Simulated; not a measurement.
Consider the redistribution: `O=CB[SiH2]F` + `[BH2][SnH2][OH]` → `BB[SiH2]F` + `O=[CH][SnH2][OH]`.

Isolated molecules relaxed with PBE0-D4/def2-TZVP; ΔE leaves out vibrations. CCSD(T)/CBS is the MP2 limit (def2-TZVPP, def2-QZVPP) plus CCSD(T) − MP2 in def2-TZVPP, frozen cores. DFT in def2-TZVPP. Elements past krypton have def2 core potentials. For Sn outer-core shells are correlated without core-valence functions, which leaves a few kJ/mol of doubt a bond. One conformer a species, not always the lowest. Close contacts that the SMILES don't draw, and that count in the energies: B···O 1.95 Å in `O=CB[SiH2]F`.

(1) Is it downhill or uphill in electronic energy at CCSD(T)/CBS, and by how much? (Best estimate.)

(2) What do these levels give: LDA (SPW92), B2PLYP, BLYP, r2SCAN, HF/def2-SVP, CCSD(T)/def2-TZVPP? (Best estimate.)

Largest T1 diagnostic among the species: 0.019.

## Answers

(1) The calculation gave: Nearly level: ΔE = +0.02 eV.

(2) Computed: LDA (SPW92) 0.00, B2PLYP -0.02, BLYP -0.11, r2SCAN -0.06, HF/def2-SVP -0.09, CCSD(T)/def2-TZVPP 0.04 eV.

At CCSD(T), def2-SVP lies +0.07 eV from the extrapolated value and def2-TZVPP +0.02 eV. In def2-TZVPP, CCSD(T) changes the Hartree–Fock value by +0.18 eV (the triples alone add +0.04 eV) and MP2 changes it by +0.25 eV. Leaving LDA and LC-ωPBE aside and taking each functional with its dispersion term where it has one, the values, not all of them listed here, spread over 0.20 eV, from B97M-V to PBE-QIDH. LDA lies +0.05 eV from PBE without D4.

Wall times of runs on species here (8 to 9 atoms): LC-wPBE/def2-TZVPP single point (4 runs), 2 to 4 s each; CCSD(T)/def2-SVP single point (4 runs), 2.5 to 6.5 s each; PBE0-D4/def2-TZVP relaxation (4 runs), 23 to 73 s each; PBE0-D4/def2-TZVP vibrational analysis (4 runs), 72 s to 3.3 min each. They ran on 2 threads of Arm Neoverse V1 or Arm Neoverse V2. The hosts were shared with other jobs. The program was a development build.
